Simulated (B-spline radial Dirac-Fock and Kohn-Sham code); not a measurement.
## Po⁸⁰⁺: scattering cross sections and density moments

System: polonium as Po⁸⁰⁺ in the configuration [He] 2s2.

The run's input, task.json:

```json
{"items": [{
  "Z": 84,
  "q": 80,
  "cfg": [[1, 0, 2], [2, 0, 2]],
  "A": 209,
  "rrms": 5.5628,
  "do": ["scatter"],
  "s": [0.0, 0.06, 0.08, 0.1, 0.13, 0.16, 0.2, 0.25, 0.31, 0.39, 0.49, 0.62, 0.77, 0.97, 1.21, 1.52, 1.91, 2.39, 3.0, 3.76, 4.72, 5.91, 7.42],
  "pz": [0, 0.1, 0.2, 0.3, 0.4, 0.5, 0.6, 0.8, 1.0, 1.2, 1.4, 1.6, 1.8, 2.0, 2.5, 3.0, 4.0, 5.0, 7.0, 10.0, 15.0, 20.0, 30.0, 40.0, 60.0, 100.0],
  "hv_scatter": [2000, 8047.8, 10000, 17479.3, 50000, 100000, 200000, 1000000]
}]}
```

Launch: `python xray_run.py task.json out`

Calculated with an atomic code on a B-spline grid, using configuration-average Dirac-Fock orbitals.

- Sum of ⟨r⟩: 0.1553 bohr
- Sum of ⟨r²⟩: 0.009915 bohr²
- Sum of ⟨1/r⟩: 265.47 per bohr
- Langevin diamagnetic susceptibility: -0.00785 × 10⁻⁶ cm³/mol
- Lamb shielding (α²/3)Σ⟨1/r⟩: 4712 ppm

Coherent scattering is the Thomson cross section weighted by f₀², without anomalous dispersion; incoherent scattering is Klein-Nishina weighted by S. The Lamb formula is the non-relativistic shielding expression. Electron correlation is left out. A dash stands where the photon energy is too low for the approximation behind that column; near and below the binding energies the other columns are rough too.

| hν (keV) | coherent (b) | incoherent (b) | incoherent per electron (b) |
| --- | --- | --- | --- |
| 2 | 10.64 | – | – |
| 8.0478 | 10.56 | – | – |
| 10 | 10.52 | – | – |
| 17.4793 | 10.27 | – | – |
| 50 | 8.217 | – | – |
| 100 | 5.083 | – | – |
| 200 | 2.539 | 0.9614 | 0.240 |
| 1000 | 0.2266 | 0.7705 | 0.193 |

Incoherent scattering overtakes coherent scattering between 200 and 1000 keV.
